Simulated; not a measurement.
Ideal-gas functions of FH2OSSi, SMILES `O[SiH](F)[S]` radical at 400 K and 1 bar, from a frequency run at PBE0-D4/def2-TZVP.

Molar mass 97.17 g/mol, point group C1 (symmetry number 1), electronic degeneracy 2, moments of inertia 76.142, 143.38, 197.336 u Å². Harmonic wavenumbers (cm⁻¹, unscaled): 148, 241, 325, 348, 531, 772, 820, 853, 891, 971, 2304, 3906.

Use S(trans) = R[1.5 ln M + 2.5 ln T − 1.1517]; rotational temperatures θ = 24.2544 K / I; S(rot) = R[ln(√π/σ · √(T³/θAθBθC)) + 1.5]; for each mode x = 1.438777 ν̃/T, S = R[x/(eˣ − 1) − ln(1 − e⁻ˣ)] and H = RT x/(eˣ − 1); 1 cm⁻¹ = 0.0119627 kJ/mol; R = 8.31446 J/(mol·K).

Q: By hand: the entropy, in J/(mol·K).

A: Translation 172.0. Rotation: θ = 0.3185, 0.1692, 0.1229 K, giving 112.8. Vibration, mode by mode: 13.65, 9.76, 7.47, 6.97, 4.09, 2.07, 1.80, 1.64, 1.47, 1.17, 0.02, 0.00, in all 50.1. Electronic 5.8. Sum 340.7 J/(mol·K).

Q: By hand: H − E and G − E in kJ/mol, counted from the electronic energy.

A: Zero-point energy ½ × 12110 × 0.0119627 = 72.4; thermal vibration 11.6; translation, rotation and pV give 4 RT = 13.3. H − E = 97.3 kJ/mol, and G − E = 97.3 − 400 × 340.7/1000 = -39.0 kJ/mol.

Vibration gives 15 % of the entropy, 13.7 J/(mol·K) of it from the mode under 150 cm⁻¹: soft modes count most, and the harmonic formula is weakest for them. The sum counts one conformer and one mirror image; others add a mixing term.

Wall-clock times of runs on this molecule (6 atoms): PBE0-D4/def2-TZVP relaxation, 70 s; PBE0-D4/def2-TZVP vibrational analysis, 92 s. They ran on 2 threads (processor not recorded). The program was a development build.
